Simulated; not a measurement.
One change: `C=N[SiH2][SiH2]O` becomes `C=N[SiH2]Br`.

PBE0-D4/def2-TZVP geometries, multiplicity 1. Each molecule was computed in one conformer, which needn't be the lowest.

Scalar relativity is left out up to krypton.

```tsv
property	`C=N[SiH2][SiH2]O`
HOMO–LUMO gap (ωB97M-V/def2-TZVPP) / eV	10.68
size of the dipole moment (B3LYP/def2-TZVPP) / D	2.58
ideal-gas entropy at 298 K and 1 bar (rigid rotor, harmonic PBE0-D4/def2-TZVP) / J/(mol·K)	371
HOMO–LUMO gap (PBE0/def2-TZVPP) / eV	6.22
HOMO energy (ωB97M-V/def2-TZVPP) / eV	-9.83
LUMO energy (PBE0/def2-TZVPP) / eV	-1.29
```

Q: What does the change do to each property? (Estimate.)

A: the program gave:
| property | `C=N[SiH2]Br` | shift |
| --- | --- | --- |
| HOMO–LUMO gap (ωB97M-V/def2-TZVPP) / eV | 10.68 | 0.00 |
| size of the dipole moment (B3LYP/def2-TZVPP) / D | 2.43 | -0.15 |
| ideal-gas entropy at 298 K and 1 bar (rigid rotor, harmonic PBE0-D4/def2-TZVP) / J/(mol·K) | 328 | -43 |
| HOMO–LUMO gap (PBE0/def2-TZVPP) / eV | 6.15 | -0.07 |
| HOMO energy (ωB97M-V/def2-TZVPP) / eV | -9.92 | -0.09 |
| LUMO energy (PBE0/def2-TZVPP) / eV | -1.44 | -0.15 |

With PBE0 the HOMO falls by 0.07 eV and the LUMO falls by 0.15 eV, so the gap narrows by about 0.08 eV. PBE moves the HOMO by -0.05 eV and ωB97M-V by -0.09 eV. The zero-point energy changes by -80.1 kJ/mol with -12 modes. Dipoles are sizes alone; their direction can turn. Modes under 60 cm⁻¹, often nearly free rotors, make the harmonic entropy too high.

B3LYP here is the variant with VWN-RPA as its local correlation; programs differ in this.

Spin–orbit coupling is left out; it splits and shifts lone-pair levels of the heavy atoms by tenths of an eV.

Positive LUMOs are unbound, so they and the gaps depend on the basis.

Wall times of runs on species here (8 to 12 atoms): PBE0-D4/def2-TZVPP single point (2 runs), 1.9 to 3.6 s each; B97M-V/def2-TZVPP single point (2 runs), 7 to 11 s each; wB97M-V/def2-TZVPP single point (2 runs), 7.5 to 13 s each; PBE0-D4/def2-TZVP relaxation (2 runs), 18 to 84 s each; PBE0-D4/def2-TZVP vibrational analysis (2 runs), 72 s to 3 min each. They ran on 4 threads of Arm Neoverse V1 or Arm Neoverse V2. The hosts were shared with other jobs. The program was a development build.
